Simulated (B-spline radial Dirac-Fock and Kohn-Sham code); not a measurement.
# Magnetic form factor of the 5f shell of Es⁺

System: einsteinium as Es⁺, configuration 1s2 2s2 2p6 3s2 3p6 3d10 4s2 4p6 4d10 4f14 5s2 5p6 5d10 5f11 6s2 6p6 7s1.

Input file task.json (cfg lists n, l and occupation; rrms is the nuclear radius in fm):

```json
{"items": [{
  "Z": 99,
  "q": 1,
  "cfg": [[1, 0, 2], [2, 0, 2], [2, 1, 6], [3, 0, 2], [3, 1, 6], [3, 2, 10], [4, 0, 2], [4, 1, 6], [4, 2, 10], [4, 3, 14], [5, 0, 2], [5, 1, 6], [5, 2, 10], [5, 3, 11], [6, 0, 2], [6, 1, 6], [7, 0, 1]],
  "A": 252,
  "rrms": 5.8505,
  "do": ["scatter"],
  "s": [0.0, 0.05, 0.1, 0.15, 0.2, 0.25, 0.3, 0.35, 0.4, 0.45, 0.5, 0.6, 0.7, 0.8, 0.9, 1.0, 1.1, 1.2, 1.4, 1.6, 1.8, 2.0, 2.5, 3.0, 3.5, 4.0, 5.0, 6.0],
  "pz": [0, 0.1, 0.2, 0.3, 0.4, 0.5, 0.6, 0.8, 1.0, 1.2, 1.4, 1.6, 1.8, 2.0, 2.5, 3.0, 4.0, 5.0, 7.0, 10.0, 15.0, 20.0, 30.0, 40.0, 60.0, 100.0],
  "hv_scatter": [1000, 2000, 10000, 20000, 30000, 50000, 100000, 1000000]
}]}
```

Command: `python xray_run.py task.json out`

Calculated with a radial B-spline solver, using relativistic Hartree-Fock (Dirac-Fock) wave functions, averaged over the configuration. ⟨j_K⟩ is the integral of the 5f radial density with the spherical Bessel function j_K(4πsr), s = sin θ/λ.

```
s (Å⁻¹)     ⟨j0⟩     ⟨j2⟩    ⟨j4⟩    ⟨j6⟩
      0   1.0000   0.0000  0.0000  0.0000
   0.05   0.9715   0.0113  0.0001  0.0000
    0.1   0.8920   0.0418  0.0010  0.0000
   0.15   0.7774   0.0829  0.0043  0.0002
    0.2   0.6458   0.1253  0.0110  0.0009
   0.25   0.5130   0.1619  0.0211  0.0024
    0.3   0.3899   0.1888  0.0337  0.0050
   0.35   0.2827   0.2047  0.0476  0.0088
    0.4   0.1940   0.2101  0.0614  0.0136
   0.45   0.1237   0.2065  0.0743  0.0193
    0.5   0.0704   0.1960  0.0853  0.0255
    0.6   0.0060   0.1617  0.1002  0.0382
    0.7  -0.0187   0.1208  0.1052  0.0496
    0.8  -0.0205   0.0820  0.1016  0.0582
    0.9  -0.0117   0.0500  0.0918  0.0634
      1   0.0002   0.0262  0.0785  0.0652
    1.1   0.0110   0.0103  0.0638  0.0639
    1.2   0.0190   0.0010  0.0494  0.0601
    1.4   0.0254  -0.0042  0.0253  0.0481
    1.6   0.0228  -0.0005  0.0095  0.0342
```

Radial moments of the shell: ⟨r²⟩ = 1.580, ⟨r⁴⟩ = 5.618, ⟨r⁶⟩ = 42.83 in powers of bohr.
